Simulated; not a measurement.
Th3+, 87 electrons, occupied as [Hg] 5f1.5 6p5.5 (fractional occupations, a model configuration).

All-electron calculation, scalar-relativistic Kohn-Sham, SCAN, spin-polarised, spherical densities, finite nucleus; open shells are filled with parallel spins first (spin-orbit coupling, left out, can overturn this in heavy ions); meta-GGA in the generalised Kohn-Sham scheme; Fermi nuclear charge, rms radius 5.7848 fm. Program: a radial shooting solver on a logarithmic mesh with Libxc functionals.

Energy parts (eV):
part                       energy
total                  -719355.26
kinetic                 837634.28
electron-nucleus      -1811788.33
Hartree                 267169.28
exchange-correlation    -12370.49

Orbitals (lengths in bohr, moments of r in powers of bohr; <r^-3> diverges for s and p1/2; r(max) is where P^2 peaks):
| orbital | occ. | eigenvalue (eV) | <1/r> | r(max) | <r^-3> | <r> |
|---|---|---|---|---|---|---|
| 1s up | 1 | -110049.2 | 117.9 | 0.008451 | - | 0.01410 |
| 1s down | 1 | -110049.2 | 117.9 | 0.008451 | - | 0.01410 |
| 2s up | 1 | -20457.06 | 27.81 | 0.04992 | - | 0.05920 |
| 2s down | 1 | -20457.04 | 27.81 | 0.04992 | - | 0.05920 |
| 2p up | 3 | -17128.62 | 23.49 | 0.04242 | 43310 | 0.05486 |
| 2p down | 3 | -17128.60 | 23.49 | 0.04242 | 43310 | 0.05486 |
| 3s up | 1 | -5155.344 | 10.27 | 0.1410 | - | 0.1526 |
| 3s down | 1 | -5155.231 | 10.27 | 0.1410 | - | 0.1526 |
| 3p up | 3 | -4221.739 | 9.050 | 0.1433 | 10420 | 0.1564 |
| 3p down | 3 | -4221.612 | 9.050 | 0.1433 | 10420 | 0.1564 |
| 3d up | 5 | -3379.692 | 8.409 | 0.1172 | 1178 | 0.1423 |
| 3d down | 5 | -3379.579 | 8.409 | 0.1172 | 1178 | 0.1423 |
| 4s up | 1 | -1316.735 | 4.468 | 0.3149 | - | 0.3316 |
| 4s down | 1 | -1316.629 | 4.467 | 0.3149 | - | 0.3316 |
| 4p up | 3 | -1010.241 | 3.957 | 0.3352 | 2705 | 0.3561 |
| 4p down | 3 | -1010.142 | 3.957 | 0.3353 | 2705 | 0.3561 |
| 4d up | 5 | -690.2577 | 3.572 | 0.3389 | 277.9 | 0.3705 |
| 4d down | 5 | -690.1350 | 3.572 | 0.3389 | 277.8 | 0.3705 |
| 4f up | 7 | -348.9242 | 3.220 | 0.2967 | 61.09 | 0.3704 |
| 4f down | 7 | -348.7388 | 3.220 | 0.2967 | 61.10 | 0.3703 |
| 5s up | 1 | -303.5930 | 1.985 | 0.6605 | - | 0.6991 |
| 5s down | 1 | -303.3697 | 1.985 | 0.6605 | - | 0.6991 |
| 5p up | 3 | -210.6435 | 1.719 | 0.7333 | 610.9 | 0.7863 |
| 5p down | 3 | -210.2873 | 1.720 | 0.7329 | 612.0 | 0.7857 |
| 5d up | 5 | -109.6260 | 1.412 | 0.8337 | 50.26 | 0.9343 |
| 5d down | 5 | -108.8690 | 1.416 | 0.8325 | 50.62 | 0.9322 |
| 6s up | 1 | -65.9074 | 0.8430 | 1.423 | - | 1.552 |
| 6s down | 1 | -64.8102 | 0.8391 | 1.423 | - | 1.561 |
| 6p up | 3 | -43.5561 | 0.6863 | 1.694 | 100.7 | 1.870 |
| 6p down | 2.5 | -42.4805 | 0.6836 | 1.693 | 99.77 | 1.877 |
| 5f up | 1.5 | -22.4241 | 0.8322 | 1.174 | 4.203 | 1.588 |

The highest occupied level is 5f up at -22.424 eV. The electron density at the nucleus is 5.725e+06 e/bohr^3 (large components only). Summed over all electrons, <r^2> = 52.16 bohr^2, which gives a Langevin (diamagnetic) susceptibility term of -41.3 x 10^-6 cm^3/mol. The spin density at the nucleus is 8.257 e/bohr^3 (1s -0.258, 2s -0.270, 3s -1.897, 4s 2.948, 5s -0.925, 6s 8.659).

Empty levels of this run are not shown, since the potential may be unsettled where no density lies.

Time and hardware: the run behind this took 0.33 s (wall time) on one thread (processor not recorded).
